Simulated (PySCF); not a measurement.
Stepwise substitution at one centre (Ge F-OCH3). Isolated molecules, 0 K electronic values unless said otherwise. One relaxed conformer stands for each flexible species; it need not be the lowest. Strings in code marks are SMILES.

The four lowest singlet excitations (Tamm–Dancoff). Computed with B3LYP-D3(BJ)/def2-TZVP // B3LYP-D3(BJ)/def2-SVP in PySCF. B3LYP has the VWN-RPA correlation part, as in Gaussian. Excitations are Tamm–Dancoff values on a coarser integration grid. The basis has no diffuse functions, so Rydberg states are missing or too high.

```tsv
state	energy (eV)	wavelength (nm)	oscillator strength
S1	8.42	147	0.000
S2	8.42	147	0.000
S3	8.42	147	0.000
S4	9.17	135	0.116
```

Problem. Which member gives these states?
A) `[F][Ge]([F])([F])[F]`
B) `C[O][Ge]([F])([F])[F]`
C) `C[O][Ge]([O]C)([O]C)[O]C`
D) `C[O][Ge]([F])([F])[O]C` (C–O–Ge–F torsion 170°, F–Ge–O–C torsion 67°)

Solution. A, `[F][Ge]([F])([F])[F]`
